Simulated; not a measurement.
The gradient vanishes at this geometry of CH2FSi (charge +1) (point group Cs).

```xyz
5

Si    -0.6186     0.0707     0.0520
F     -1.4190    -1.2643     0.2276
C      1.1044    -0.0828    -0.0966
H     -1.2575     1.4019     0.0127
H      2.1906    -0.1255    -0.1957
```
Charge +1, spin multiplicity 1.

### Question
Is this stationary point a minimum or a saddle point for PBE/def2-TZVP, restricted? Give the evidence from the Hessian.

### Answer
First-order saddle, 202i cm⁻¹. Modes (cm⁻¹): 202i, 185, 508, 643, 846, 916, 1034, 2256, 3178. The lowest imaginary mode moves mainly H5, H4. Stepping along it and relaxing lowers the energy by 1.51 kJ/mol: the bonds are kept (that point against this one: sorted bond angles differing by up to 29°), and the point group is then C1 (minimum). Another start of this set ends 188.7 kJ/mol lower than the final point (bonds 2 C–H, 1 C–Si, 1 F–Si; Cs).
